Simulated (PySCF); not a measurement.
NICS in isomers of C5H5NS.

Definitions: NICS(0) = −σiso at the ring centroid; NICS(1) = −σiso and NICS(1)zz = −σzz at ±1 Å along the ring normal z. Level: GIAO PBE0/pcSseg-1 (PySCF, non-relativistic, gas phase) on the GFN2-xTB geometries, one conformer each. Atom numbers follow the mapped SMILES.

Task: Order these rings by mean NICS(1)zz, lowest (most negative) first (ppm).
A. ring C3–C4–N5–S6–C7 in `[CH2:1]=[CH:2][c:3]1[cH:4][n:5][s:6][cH:7]1`
B. ring C3–C4–C5–C6–S7 in `[CH2:1]=[N:2][c:3]1[cH:4][cH:5][cH:6][s:7]1`
C. ring C3–C4–C5–S6–C7 in `[CH2:1]=[N:2][c:3]1[cH:4][cH:5][s:6][cH:7]1`
D. ring C3–C4–C5–C6–S7 in `[H]/[N:1]=[CH:2]\[c:3]1[cH:4][cH:5][cH:6][s:7]1`

Result: A (-27.7), D (-26.5), C (-25.3), B (-21.4).

| SMILES | ring | NICS(0) | NICS(1) | NICS(1)zz | HOMA | rms pucker (Å) | ring atoms with four or more neighbours |
| --- | --- | --- | --- | --- | --- | --- | --- |
| C=Cc1cnsc1 | 5-membered ring with N and S; formal bonds all aromatic | -11.7 | -11.4 | -27.7 | – | 0.00 | 0 |
| [H]/N=C\c1cccs1 | 5-membered ring with S; formal bonds all aromatic | -12.1 | -11.4 | -26.5 | 0.84 | 0.00 | 0 |
| C=Nc1ccsc1 | 5-membered ring with S; formal bonds all aromatic | -12.3 | -10.6 | -25.3 | 0.78 | 0.01 | 0 |
| C=Nc1cccs1 | 5-membered ring with S; formal bonds all aromatic | -10.2 | -9.4 | -21.4 | 0.72 | 0.00 | 0 |

NICS(0) gives another order. The isotropic NICS(1) ties some rings at the printed digit and otherwise keeps the order. HOMA uses Krygowski's 1993 parameters; it is left out where a ring has a four-coordinate atom, a triple bond, no multiple bond or a kind of bond without parameters. NICS(1) and NICS(1)zz are means over the two faces.

Time and hardware: 4 timed runs behind this (PBE0/pcSseg-1 NMR shielding; inputs of 12 atoms) needed 12 to 27 s of wall time each, on one thread (processor not recorded).
